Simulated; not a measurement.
Input (B3LYP-D3(BJ)/def2-TZVP):

Input:
```yaml
crystal:
  periodic: [false, false, false]
  atoms:
    - {symbol: N, position_ang: [0.67821943, 0.21322225, 0.19325834]}
    - {symbol: C, position_ang: [-0.46105180, -0.14494793, -0.13137652]}
    - {symbol: H, position_ang: [-0.64365366, -1.11460559, -0.61374944]}
    - {symbol: H, position_ang: [-1.33757157, 0.49173741, 0.04920014]}
basis:
  gaussian:
    orbitals: def2-TZVP
hamiltonian:
  xc: b3lyp
  dispersion: d3bj
magnetization: {spin_polarized: true, initial_magnetization: 1}
phonons: {temperatures: {t_min: 298.15, t_max: 298.15, t_step: 100}}
```

Output:

```
WARN dft: RAYON_NUM_THREADS=1 ignored (pool sized by the plan → 1); use --threads N
Functional definition: B3LYP
integrals: 0.01 GiB planned
423 factors; their error is unknown
mean field: 0.17 GiB planned
mean field evaluation 1: about -2555.2821 eV, gradient 2.6e1 eV
mean field evaluation 2: about -2554.2482 eV, gradient 3.0e1 eV
mean field evaluation 4: about -2558.4626 eV, gradient 2.0e0 eV
mean field evaluation 8: about -2558.4813 eV, gradient 5.5e-2 eV
mean field evaluation 16: about -2558.4814 eV, gradient 3.0e-5 eV
mean field -2558.48136915 eV, -94.0224561155 hartree, gradient 3.0e-5 eV, S^2 0.759742; 0 other end points of the search recorded, 0 dependent functions left out
the calculation of the forces begins
reference -2558.48154365 eV, -94.0224625282 hartree; 8, 7 occupied and 66, 67 virtual orbitals, 423 factors
these checks for a lower state are left out or cut short: stability, starts, cluster_reference, orbital_swaps, neighbouring_geometries, increment
integrals: 0.01 GiB planned
423 factors; their error is unknown
mean field: 0.17 GiB planned
mean field -2558.48129100 eV, -94.0224532435 hartree, gradient 2.5e-6 eV, S^2 0.759806; 0 other end points of the search recorded, 0 dependent functions left out
the calculation of the forces begins
reference -2558.48146544 eV, -94.0224596540 hartree; 8, 7 occupied and 66, 67 virtual orbitals, 423 factors
these checks for a lower state are left out or cut short: stability, starts, cluster_reference, orbital_swaps, neighbouring_geometries, increment
integrals: 0.01 GiB planned
423 factors; their error is unknown
mean field: 0.17 GiB planned
mean field -2558.48128556 eV, -94.0224530433 hartree, gradient 2.7e-6 eV, S^2 0.759679; 0 other end points of the search recorded, 0 dependent functions left out
the calculation of the forces begins
reference -2558.48146012 eV, -94.0224594583 hartree; 8, 7 occupied and 66, 67 virtual orbitals, 423 factors
these checks for a lower state are left out or cut short: stability, starts, cluster_reference, orbital_swaps, neighbouring_geometries, increment
integrals: 0.01 GiB planned
423 factors; their error is unknown
mean field: 0.17 GiB planned
mean field evaluation 32: about -2558.4810 eV, gradient 2.4e-1 eV
mean field -2558.48121819 eV, -94.0224505675 hartree, gradient 2.7e-6 eV, S^2 0.759691; 0 other end points of the search recorded, 0 dependent functions left out
the calculation of the forces begins
reference -2558.48139285 eV, -94.0224569862 hartree; 8, 7 occupied and 66, 67 virtual orbitals, 423 factors
these checks for a lower state are left out or cut short: stability, starts, cluster_reference, orbital_swaps, neighbouring_geometries, increment
integrals: 0.01 GiB planned
423 factors; their error is unknown
mean field: 0.17 GiB planned
mean field -2558.48121825 eV, -94.0224505697 hartree, gradient 2.5e-6 eV, S^2 0.759794; 0 other end points of the search recorded, 0 dependent functions left out
the calculation of the forces begins
reference -2558.48139259 eV, -94.0224569766 hartree; 8, 7 occupied and 66, 67 virtual orbitals, 423 factors
these checks for a lower state are left out or cut short: stability, starts, cluster_reference, orbital_swaps, neighbouring_geometries, increment
integrals: 0.01 GiB planned
423 factors; their error is unknown
mean field: 0.17 GiB planned
mean field -2558.48127220 eV, -94.0224525525 hartree, gradient 2.7e-6 eV, S^2 0.759731; 0 other end points of the search recorded, 0 dependent functions left out
the calculation of the forces begins
reference -2558.48144660 eV, -94.0224589615 hartree; 8, 7 occupied and 66, 67 virtual orbitals, 423 factors
these checks for a lower state are left out or cut short: stability, starts, cluster_reference, orbital_swaps, neighbouring_geometries, increment
integrals: 0.01 GiB planned
423 factors; their error is unknown
mean field: 0.17 GiB planned
mean field -2558.48127767 eV, -94.0224527536 hartree, gradient 2.7e-6 eV, S^2 0.759753; 0 other end points of the search recorded, 0 dependent functions left out
the calculation of the forces begins
reference -2558.48145228 eV, -94.0224591702 hartree; 8, 7 occupied and 66, 67 virtual orbitals, 423 factors
these checks for a lower state are left out or cut short: stability, starts, cluster_reference, orbital_swaps, neighbouring_geometries, increment
integrals: 0.01 GiB planned
423 factors; their error is unknown
mean field: 0.17 GiB planned
mean field evaluation 64: about -2558.4812 eV, gradient 2.1e-1 eV
mean field -2558.48135792 eV, -94.0224557027 hartree, gradient 2.7e-6 eV, S^2 0.759737; 0 other end points of the search recorded, 0 dependent functions left out
the calculation of the forces begins
reference -2558.48153239 eV, -94.0224621141 hartree; 8, 7 occupied and 66, 67 virtual orbitals, 423 factors
these checks for a lower state are left out or cut short: stability, starts, cluster_reference, orbital_swaps, neighbouring_geometries, increment
integrals: 0.01 GiB planned
423 factors; their error is unknown
mean field: 0.17 GiB planned
mean field -2558.48135974 eV, -94.0224557695 hartree, gradient 2.7e-6 eV, S^2 0.759746; 0 other end points of the search recorded, 0 dependent functions left out
the calculation of the forces begins
reference -2558.48153428 eV, -94.0224621836 hartree; 8, 7 occupied and 66, 67 virtual orbitals, 423 factors
Total energy: -2558.54032256 eV, -94.0246226132 hartree
Atom 0 at     0.678219     0.213222     0.193258 Å, force    -0.000370    -0.000116    -0.000105 eV/Å
Atom 1 at    -0.461052    -0.144948    -0.131377 Å, force     0.000332     0.000105     0.000095 eV/Å
Atom 2 at    -0.643654    -1.114606    -0.613749 Å, force     0.000018     0.000008     0.000006 eV/Å
Atom 3 at    -1.337572     0.491737     0.049200 Å, force     0.000019     0.000004     0.000005 eV/Å
Dipole moment:    -0.477214    -0.150029    -0.135982 e Å
Vibrations: 935.43 994.86 1379.39 1724.50 2963.27 3016.77 cm⁻¹, zero-point energy 0.682795 eV
```
